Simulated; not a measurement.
```yaml
crystal:
  periodic: [false, false, false]
  atoms:
    - {symbol: N, position_ang: [3.332208, 5.003643, -0.044148]}
    - {symbol: C, position_ang: [2.688563, 4.061221, -0.047544]}
    - {symbol: C, position_ang: [1.863474, 2.854188, -0.069741]}
    - {symbol: C, position_ang: [2.607766, 1.641676, -0.109885]}
    - {symbol: C, position_ang: [4.010825, 1.511881, -0.074244]}
    - {symbol: C, position_ang: [4.225866, 0.196835, -0.087311]}
    - {symbol: C, position_ang: [2.995708, -0.488857, -0.053896]}
    - {symbol: N, position_ang: [2.018553, 0.419364, -0.050940]}
    - {symbol: C, position_ang: [2.903081, -1.862691, -0.037520]}
    - {symbol: C, position_ang: [4.012788, -2.676454, -0.053503]}
    - {symbol: N, position_ang: [5.007597, -3.291724, -0.061831]}
    - {symbol: C, position_ang: [1.648036, -2.583813, -0.090817]}
    - {symbol: C, position_ang: [1.482227, -4.022774, -0.067979]}
    - {symbol: C, position_ang: [0.162426, -4.213662, -0.053831]}
    - {symbol: C, position_ang: [-0.497907, -2.981206, -0.038883]}
    - {symbol: N, position_ang: [0.414724, -1.936827, -0.070036]}
    - {symbol: C, position_ang: [-1.891059, -2.832732, -0.075456]}
    - {symbol: C, position_ang: [-2.683247, -4.051584, -0.021229]}
    - {symbol: N, position_ang: [-3.304238, -5.107863, 0.012716]}
    - {symbol: C, position_ang: [-2.614034, -1.643651, -0.064332]}
    - {symbol: C, position_ang: [-4.006785, -1.454343, -0.019554]}
    - {symbol: C, position_ang: [-4.270728, -0.144223, -0.075716]}
    - {symbol: C, position_ang: [-2.995329, 0.510313, -0.116722]}
    - {symbol: N, position_ang: [-1.938639, -0.406732, -0.111190]}
    - {symbol: C, position_ang: [-2.848912, 1.900521, 0.008544]}
    - {symbol: C, position_ang: [-4.078746, 2.733546, -0.024076]}
    - {symbol: N, position_ang: [-5.041549, 3.305374, -0.026931]}
    - {symbol: C, position_ang: [-1.656814, 2.618733, -0.024483]}
    - {symbol: C, position_ang: [-1.539839, 4.063198, -0.093396]}
    - {symbol: C, position_ang: [-0.167194, 4.253103, -0.101667]}
    - {symbol: C, position_ang: [0.502052, 3.043788, -0.081132]}
    - {symbol: N, position_ang: [-0.412838, 1.998506, -0.133949]}
    - {symbol: H, position_ang: [4.734666, 2.328873, -0.100986]}
    - {symbol: H, position_ang: [5.223771, -0.332191, -0.021783]}
    - {symbol: H, position_ang: [2.343425, -4.733495, -0.053784]}
    - {symbol: H, position_ang: [-0.345810, -5.248277, -0.095743]}
    - {symbol: H, position_ang: [-4.749375, -2.340900, -0.071056]}
    - {symbol: H, position_ang: [-5.172980, 0.299224, -0.045371]}
    - {symbol: H, position_ang: [-2.366764, 4.701724, -0.109201]}
    - {symbol: H, position_ang: [0.273008, 5.247189, -0.087476]}
    - {symbol: Mn, position_ang: [-0.030148, 0.004400, 0.166019]}
    - {symbol: Cl, position_ang: [0.012758, 0.029380, 2.485113]}
basis:
  gaussian: {orbitals: STO-3G}
magnetization: {spin_polarized: true, initial_magnetization: 6}
hamiltonian: {xc: {name: r2SCAN}, dispersion: d3bjatm}
scf: {lower_state_search: off}
```

```sh
$ dft run in.yaml --threads 2 --pin off --events-out ev --progress --plain --max-ram 22528MiB --backend cuda --devices 0, --max-vram 18GiB
```

Shortened log:

```
Functional definition: r2SCAN
  name "r2SCAN"
  cite "Furness, Kaplan, Ning, Perdew & Sun, J. Phys. Chem. Lett. 11, 8208 (2020) doi:10.1021/acs.jpclett.0c02405"
  cite "Furness, Kaplan, Ning, Perdew & Sun, J. Phys. Chem. Lett. 11, 9248 (2020) doi:10.1021/acs.jpclett.0c03077"
  parent r2scan
  parameter k0 = 0.174
  parameter k1 = 0.065
  parameter a1 = 4.9479
  exchange = r2scan_x(k0 = k0, k1 = k1, a1 = a1)
  correlation = r2scan_c
these checks for a lower state are left out or cut short: stability, starts, cluster_reference, orbital_swaps, neighbouring_geometries, increment
2796 factors; integrals over basis functions are off by at most 2.7e-4 eV
mean field evaluation 1: about -79619.5514 eV, gradient 1.2e2 eV
mean field evaluation 2: about -77656.8612 eV, gradient 3.5e2 eV
mean field evaluation 4: about -79540.6805 eV, gradient 1.5e2 eV
mean field evaluation 8: about -79826.0459 eV, gradient 1.2e1 eV
mean field evaluation 16: about -79833.0742 eV, gradient 4.9e-1 eV
mean field evaluation 32: about -79833.1094 eV, gradient 2.5e-2 eV
mean field -79833.10972901 eV, -2933.8126697158 hartree, gradient 2.8e-6 eV, S^2 12.058910; 0 other end points of the search recorded, 0 dependent functions left out
reference -79833.10974151 eV, -2933.8126701751 hartree; 128, 122 occupied and 67, 73 virtual orbitals, 2796 factors
Total energy: -79833.86082741 eV, -2933.8402720728 hartree
Checks for a lower state left out: stability, starts, cluster_reference, orbital_swaps, neighbouring_geometries, increment
```

Run time 18 s (2 threads of AMD EPYC 7R13 on a shared host and a share (18 GiB) of an NVIDIA H100 80GB HBM3).
